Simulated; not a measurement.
Isolated molecules relaxed with PBE0-D4/def2-TZVP; ΔE leaves out vibrations. CCSD(T)/CBS adds triple-zeta CCSD(T) − MP2 to the extrapolated MP2 energy (def2 sets, frozen cores). DFT in def2-TZVPP. One conformer a species, not always the lowest.

Reaction (redistribution): `[CH3][AlH][B](C)F` + `C=C(C)[SiH2]F` → `[CH3][AlH][SiH2]F` + `C=C(C)B(C)F`

Q: Is it downhill or uphill in electronic energy at CCSD(T)/CBS, and by how much? (Estimate.)

A: The calculation gave: Downhill: ΔE = -52.4 kJ/mol.

Q: What do these levels give: PBE, r2SCAN, PBE0, MP2/def2-TZVPP, SCS-MP2/def2-TZVPP, HF/def2-QZVPP? (Estimate.)

A: Computed: PBE -55.6, r2SCAN -56.1, PBE0 -56.8, MP2/def2-TZVPP -51.1, SCS-MP2/def2-TZVPP -50.1, HF/def2-QZVPP -53.3 kJ/mol.

Largest T1 diagnostic among the species: 0.012.

Wall-clock times of runs on species here: PBE0-D4/def2-TZVP vibrational analysis (2 runs), 2.4 to 4.3 min each. They ran on 2 to 4 threads of Arm Neoverse V2 or Intel Xeon Platinum 8259CL. Shared hosts; development build.
